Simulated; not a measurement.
`FB[CH2][GeH3]` + HCl → `Cl[CH2][GeH3]` + `BF` at 600 K and 1 bar (substitution at a C–B bond).

Isolated molecules relaxed with PBE0-D4/def2-TZVP; ΔE leaves out vibrations. CBS: MP2 limit from def2 TZ/QZ plus the TZ coupled-cluster correction, frozen cores. This one scheme is used for every species. For Ge outer-core shells are correlated without core-valence functions, which leaves a few kJ/mol of doubt a bond. Scalar relativity is left out up to krypton. One conformer a species, not always the lowest.

```json
{"species": "`FB[CH2][GeH3]`", "CCSD(T)/CBS energy (Eh)": "-2242.41476", "H − E (kJ/mol)": "230.0", "S (J/(mol·K))": "423.8"}
{"species": "HCl", "CCSD(T)/CBS energy (Eh)": "-460.38127", "H − E (kJ/mol)": "35.4", "S (J/(mol·K))": "207.2"}
{"species": "`Cl[CH2][GeH3]`", "CCSD(T)/CBS energy (Eh)": "-2576.93687", "H − E (kJ/mol)": "181.5", "S (J/(mol·K))": "380.3"}
{"species": "`BF`", "CCSD(T)/CBS energy (Eh)": "-125.82039", "H − E (kJ/mol)": "83.0", "S (J/(mol·K))": "253.5"}
```

H − E and S are ideal-gas, rigid-rotor, harmonic terms from PBE0-D4/def2-TZVP, for one conformer and one mirror image of each species. 1 Eh = 2625.50 kJ/mol, R = 8.31446 J/(mol·K).

Question: By hand: ΔE, ΔH, ΔS and ΔG.

Answer: ΔE = (-2576.93687) + (-125.82039) − (-2242.41476) − (-460.38127) = 0.03877 Eh = 101.8 kJ/mol. Δ(H − E) = 181.5 + 83.0 − 230.0 − 35.4 = -0.9, so ΔH = 100.9 kJ/mol. ΔS = 380.3 + 253.5 − 423.8 − 207.2 = 2.8 J/(mol·K). ΔG = 100.9 − 600 × (2.8)/1000 = 99.2 kJ/mol.

Question: By hand: the equilibrium constant, and the temperature at which ΔG would vanish if ΔH and ΔS stayed fixed.

Answer: log₁₀ K = −ΔG/(RT ln 10) = -8.6. ΔG = 0 at ΔH/ΔS = 36036 K, far beyond where these terms or the molecules hold.

The number of gas molecules stays the same, so ΔS is small and ΔH decides. A doubt of 5 kJ/mol in ΔE shifts log₁₀ K by 0.4 here. Other conformers and mirror images would add mixing entropy, several J/(mol·K) or more a flexible species. These are equilibria of isolated gas molecules and say nothing of rates. Largest T1 diagnostic: 0.013 (customary marks: 0.02 for closed shells, 0.045 for open ones).

Wall times of runs on species here (2 to 10 atoms): PBE0-D4/def2-TZVP relaxation (4 runs), 0.65 to 51 s each; PBE0-D4/def2-TZVP vibrational analysis (4 runs), 1.5 s to 2.4 min each. They ran on 2 to 4 threads of Arm Neoverse V1 or virtual AMD Turin (where recorded). Some hosts were shared, so the times are rough. The program was a development build.
